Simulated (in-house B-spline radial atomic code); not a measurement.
**Excitations of Og by several methods**

Full response, energies in eV; labels give the largest channel, * marks a mixed state, a dash one above the method's threshold, and an imaginary frequency an unstable closed-shell reference. Computed with a B-spline radial code for spherical atoms: linear response of the closed shell [Rn] 5f14 6d10 7s2 7p6 with each method's own kernel (bare exchange for TDHF, static screening on G0W0 levels for BSE, the adiabatic kernel for functionals); scalar-relativistic (spin-free one-electron X2C), finite nucleus, no spin-orbit coupling, no double excitations, S, P, D and F terms only; shells from n = 5 respond. Only terms of natural parity with L up to 3 were computed.

Spin-orbit coupling is strong here, so these LS terms don't match observed levels.

```
           method  7p → 8s 3P  7p → 8s 1P  α (bohr³)
             TDHF       6.072       6.817      43.61
   BSE on G0W0@HF       7.079       7.594      38.71
         LDA VWN5       5.986       6.310      45.62
              PBE       5.778       6.165      46.68
             PBE0       6.050       6.496      45.08
  B3LYP (VWN-RPA)           ?           ?          ?
        CAM-B3LYP       6.019       6.404      44.74
          LC-wPBE           ?           ?          ?
            wB97X       6.251       6.470      45.66
            HSE06       6.042       6.488      45.32
        BHandHLYP       6.174       6.579      44.07
             BLYP       5.685       5.991      47.02
           PBEsol       5.873       6.266      46.15
             BP86       5.894       6.280      46.46
LDA exchange-only       5.252       5.720         49
            B97-1       6.152       6.408       45.5
             RPBE       5.694       6.070      47.03
             OLYP       5.623       5.910      46.32
```

**Question.** What does B3LYP (VWN-RPA) give?

**Answer.** 7p → 8s 3P: 5.948; 7p → 8s 1P: 6.296; α: 45.52 (eV, bohr³).

**Question.** What does LC-wPBE give?

**Answer.** 7p → 8s 3P: 6.185; 7p → 8s 1P: 6.740; α: 44.24 (eV, bohr³).

Cost: 16 timed runs behind this took 9.4 s to 1.7 min of wall time each (median 13 s), on one thread of Arm Neoverse N1. The hosts were shared with other jobs.
